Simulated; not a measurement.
C$_{4}$F$_{5}$, charge +1, singlet, geometry from GFN2-xTB (a state made from the parent by changing its charge); the program with CAM-B3LYP/6-311G**.

Here is a job for the program.
Input:
```yaml
crystal:
  periodic: [false, false, false]
  atoms:
    - {symbol: F, position_ang: [2.74319844, 0.80424423, 0.24597175]}
    - {symbol: C, position_ang: [1.89924300, -0.14719018, 0.45865476]}
    - {symbol: F, position_ang: [2.36405156, -1.08724520, 1.20896925]}
    - {symbol: C, position_ang: [0.64006218, -0.09860538, 0.05832470]}
    - {symbol: C, position_ang: [-0.52668321, -0.19666362, -0.59364375]}
    - {symbol: F, position_ang: [-0.63406909, -0.77543006, -1.77271807]}
    - {symbol: C, position_ang: [-1.74391453, 0.32039394, -0.05729816]}
    - {symbol: F, position_ang: [-2.85123199, 0.23536623, -0.66027478]}
    - {symbol: F, position_ang: [-1.80108722, 0.90444162, 1.06736016]}
basis:
  gaussian:
    orbitals: 6-311G__.json
hamiltonian:
  xc: cam_b3lyp
total_charge: 1
output: {forces: true}
```
The basis file holds 6-311G** in the JSON format of the Basis Set Exchange.

Question: Predict the main parts of the log of this run.

Answer: 
```
Functional definition: CAM-B3LYP
1344 factors; their error is unknown
334 factors; integrals over basis functions are off by at most 5.2e-6 eV
mean field evaluation 1: about -17712.0196 eV, gradient 7.0e1 eV
mean field evaluation 2: about -17707.9174 eV, gradient 8.9e1 eV
mean field evaluation 4: about -17719.2783 eV, gradient 3.1e0 eV
mean field evaluation 8: about -17719.2972 eV, gradient 7.6e-2 eV
mean field evaluation 16: about -17719.2816 eV, gradient 1.6e-4 eV
mean field -17719.28161697 eV, -651.1715888632 hartree, gradient 1.3e-5 eV, S^2 0.000000; 0 other end points of the search recorded, 0 dependent functions left out
the calculation of the forces begins
reference -17719.28170649 eV, -651.1715921532 hartree; 34, 34 occupied and 128, 128 virtual orbitals, 1344 factors
Total energy: -17719.28170649 eV, -651.1715921532 hartree
Atom 0 at     2.743198     0.804244     0.245972 Å, force    -0.341403    -0.334253    -0.104436 eV/Å
Atom 1 at     1.899243    -0.147190     0.458655 Å, force     0.162394     0.204530     0.465669 eV/Å
Atom 2 at     2.364052    -1.087245     1.208969 Å, force    -0.233567     0.203719    -0.378329 eV/Å
Atom 3 at     0.640062    -0.098605     0.058325 Å, force    -1.085552     0.048711    -0.331721 eV/Å
Atom 4 at    -0.526683    -0.196664    -0.593644 Å, force     1.299640    -0.018025     0.476285 eV/Å
Atom 5 at    -0.634069    -0.775430    -1.772718 Å, force    -0.359025     0.025455    -0.091357 eV/Å
Atom 6 at    -1.743915     0.320394    -0.057298 Å, force    -0.432336     0.323622     0.465431 eV/Å
Atom 7 at    -2.851232     0.235366    -0.660275 Å, force     0.840488    -0.046807     0.238976 eV/Å
Atom 8 at    -1.801087     0.904442     1.067360 Å, force     0.149359    -0.406952    -0.740518 eV/Å
Dipole moment:    -0.433623     0.144796     0.113680 e Å
```
